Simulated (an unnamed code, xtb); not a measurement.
Pulling on the Sn1–H4 bond in BrFH2Sn (SMILES [F][SnH2][Br]) (multiplicity 1 held, fragments rigid). Energies count from the point at 1.700 Å.
Geometry at that point (charge 0, multiplicity 1):
```xyz
5

Sn    -0.821    -0.254     0.041
F     -1.533     1.436    -0.555
Br     1.642     0.046     0.070
H     -1.242    -1.377    -1.163
H     -1.388    -0.454     1.631
```

Restricted levels (R-, RO-) in cc, def2 and unpolarised 6-31G sets keep to the state of the molecule at rest. Unrestricted levels (U-) break spin symmetry where that is lower. Active spaces are followed from a long bond inwards. Curves can end on different states.

Cores are frozen in the correlated methods. Filled d and f shells under p-block atoms count as core.

The values were computed with the unnamed code with Gaussian orbitals; xtb for the GFN methods.  In def2 rows elements past Kr take small-core potentials, without spin–orbit coupling. The GFN methods have no spin term and hold the electronic entropy of 300 K.

```json
[
 {"level": "GFN2-xTB", "energy at R = 5.438 Å (kcal/mol)": "64.98"},
 {"level": "R-SCS-MP2/def2-SVP", "energy at R = 5.438 Å (kcal/mol)": "(withheld)"},
 {"level": "R-CCSD/def2-SVP", "energy at R = 5.438 Å (kcal/mol)": "84.56"},
 {"level": "R-CCSD(T)/def2-SVP", "energy at R = 5.438 Å (kcal/mol)": "66.66"},
 {"level": "U-CCSD(T)/def2-SVP", "energy at R = 5.438 Å (kcal/mol)": "73.56"},
 {"level": "SC-NEVPT2 on CASSCF(2,2)/def2-SVP", "energy at R = 5.438 Å (kcal/mol)": "(withheld)"},
 {"level": "FIC-NEVPT4(SD) on CASSCF(2,2)/def2-SVP", "energy at R = 5.438 Å (kcal/mol)": "73.60"},
 {"level": "FIC-MRCISD on CASSCF(2,2)/def2-SVP", "energy at R = 5.438 Å (kcal/mol)": "73.99"},
 {"level": "FIC-MRCISD+Q on CASSCF(2,2)/def2-SVP", "energy at R = 5.438 Å (kcal/mol)": "74.40"}
]
```

At 5.438 Å the bond is broken and one closed-shell determinant no longer describes it: against U-CCSD(T) and the multireference values given, R-CCSD ends too high and R-CCSD(T) falls too low, which is a failure of restricted coupled cluster and not the bond's true energy. R-SCS-MP2 rests on the same determinant and is not to be trusted there either.

Task: Some entries are withheld; supply them.

Result: 
- R-SCS-MP2/def2-SVP, energy at R = 5.438 Å (kcal/mol): 79.00
- SC-NEVPT2 on CASSCF(2,2)/def2-SVP, energy at R = 5.438 Å (kcal/mol): 70.95

Doubts at one or more of the structures used: a restricted determinant that unrestricted orbitals would lower (R-SCS-MP2/def2-SVP, R-CCSD/def2-SVP, R-CCSD(T)/def2-SVP); other coupled-cluster roots lie near (R-CCSD/def2-SVP, R-CCSD(T)/def2-SVP); a spin-contaminated determinant (U-CCSD(T)/def2-SVP).
